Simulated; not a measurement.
Rf+, configuration [Rn] 5f14 6d1 7s2 (the NIST ground configuration). Method: Dirac Kohn-Sham, revPBE, spin-unpolarised, spherical densities, finite nucleus; open shells fill j = l - 1/2 first; Fermi nuclear charge, rms radius 5.95 fm (estimated from 0.836 A^(1/3) + 0.57 fm); computed with a radial shooting solver on a logarithmic mesh with Libxc functionals.

Normalised radial functions P(r) = r R(r) (large component), r in bohr:

r            6s1/2    7s1/2    6d3/2
0.0006673   0.0844   0.0282   0.0000
0.000919    0.1007   0.0337   0.0000
0.001276    0.1187   0.0397   0.0001
0.001757    0.1363   0.0456   0.0001
0.002419    0.1516   0.0507   0.0003
0.003332    0.1608   0.0538   0.0005
0.004625    0.1577   0.0527   0.0011
0.006369    0.1347   0.0450   0.0023
0.008771    0.0836   0.0279   0.0049
0.01208     0.0004   0.0001   0.0099
0.01663    -0.1063  -0.0356   0.0199
0.02309    -0.2055  -0.0687   0.0385
0.0318     -0.2290  -0.0765   0.0683
0.04379    -0.1144  -0.0381   0.1082
0.06031     0.1271   0.0427   0.1434
0.08372     0.3211   0.1073   0.1369
0.1153      0.1862   0.0615   0.0473
0.1588     -0.2503  -0.0846  -0.1093
0.2187     -0.4312  -0.1426  -0.2036
0.3011      0.0783   0.0314  -0.0822
0.418       0.6307   0.2084   0.1988
0.5756      0.1985   0.0405   0.3004
0.7927     -0.7779  -0.2747   0.0402
1.092      -1.1325  -0.2567  -0.3818
1.515      -0.7292   0.1569  -0.6662
2.087      -0.2573   0.5628  -0.6854
2.874      -0.0478   0.6601  -0.5233
3.958      -0.0040   0.4528  -0.2966
5.451      -0.0001   0.1868  -0.1171
7.566      0.0000   0.0405  -0.0275
10.42      0.0000   0.0040  -0.0033

6s1/2: eigenvalue -84.646 eV, 5 radial nodes at r = 0.0121, 0.0516, 0.134, 0.291, 0.615 bohr, <r> = 1.14 bohr, 90 % of the charge inside 1.63 bohr. 7s1/2: eigenvalue -12.278 eV, 6 radial nodes at r = 0.0121, 0.0515, 0.133, 0.289, 0.598, 1.36 bohr, <r> = 3.05 bohr, 90 % of the charge inside 4.41 bohr. 6d3/2: eigenvalue -9.851 eV, 3 radial nodes at r = 0.128, 0.333, 0.818 bohr, <r> = 2.36 bohr, 90 % of the charge inside 3.68 bohr.

Run time: the run behind this needed 0.32 s of wall time on one thread (processor not recorded).
